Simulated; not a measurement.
Cost and result for the atomization energy of C$_{2}$H$_{5}$NTe (`C[Te]C=N`) (9 atoms, 8 bonds).

```xyz
9

C     0.712   -1.587   -0.236
Te    0.007   -0.453    1.434
C    -0.548    1.198    0.260
N    -1.057    2.227    0.776
H     1.070   -2.537    0.158
H     1.534   -1.065   -0.721
H    -0.103   -1.770   -0.933
H    -0.346    1.054   -0.810
H    -1.269    2.934    0.073
```

Charge 0, multiplicity 1. Correlated methods include outer-core shells of Te, which these sets cover unevenly. Te takes the def2 core potential. The geometry is a stationary point of PBE0-D4/def2-TZVP. It is one conformer, not always the lowest. Program: an electronic-structure code. All runs use 4 threads of an Arm Neoverse V2 on a shared host. Times are those of one run each, without the atoms' runs, and a repeat can differ threefold. Electronic energies, without spin–orbit coupling; frozen cores. CCSD(T)/CBS adds CCSD(T) − MP2 in def2-TZVPP to the MP2 limit, and its time is that of the two runs behind it. T1 = 0.012. With those shells the extrapolation isn't a true limit. B3LYP takes the VWN-RPA correlation (the form of Gaussian; ORCA's B3LYP/G).

CCSD(T)/CBS is a level of theory with its own doubt, some kJ/mol a heavy atom from the limit and from the frozen cores, so smaller differences don't rank the functionals.

```tsv
level	functions	wall time	atomization (kJ/mol)	difference from CCSD(T)/CBS	per bond
PBE-D4/def2-TZVPP (with forces)	213	1.4 s	3289.7	99.0	12.4
PBE0-D4/def2-TZVPP	213	1.6 s	3198.1	7.4	0.9
B3LYP-D4/def2-TZVPP (with forces)	213	2.4 s	3196.9	6.2	0.8
r2SCAN-D4/def2-TZVPP (with forces)	213	2.9 s	3177.8	-12.9	-1.6
B2PLYP/def2-TZVPP	213	3.2 s	3149.8	-40.9	-5.1
ωB97X-V/def2-TZVPP	213	4.5 s	3183.7	-7.0	-0.9
ωB97M-V/def2-TZVPP (with forces)	213	6.5 s	3177.4	-13.3	-1.7
MP2/def2-QZVPP	403	11 s	3191.9	1.2	0.2
CCSD(T)/def2-TZVPP	213	78 s	3086.3	-104.4	-13.0
CCSD(T)/CBS(def2)	–	88 s	3190.7	0.0	0.0
```

In def2-TZVPP, CCSD(T) changes the Hartree–Fock value by +932.9 kJ/mol (the triples alone add +65.3 kJ/mol) and MP2 changes it by +976.6 kJ/mol; breaking electron pairs costs correlation energy, which Hartree–Fock lacks. From PBE to PBE0 (25 % exact exchange), in def2-TZVPP and without D4, the atomization energy moves by −88.7 kJ/mol: exact exchange takes away binding that semilocal exchange gives to molecules. The D4 term adds +30.0 kJ/mol with B3LYP and +15.5 kJ/mol with PBE0; it sums over pairs of atoms, weighted by their polarisabilities, and B3LYP, whose exchange is more repulsive, gets the larger term.

Spin–orbit coupling would lower the free Te atoms strongly, and the atomization energy with them, by more than many differences here.
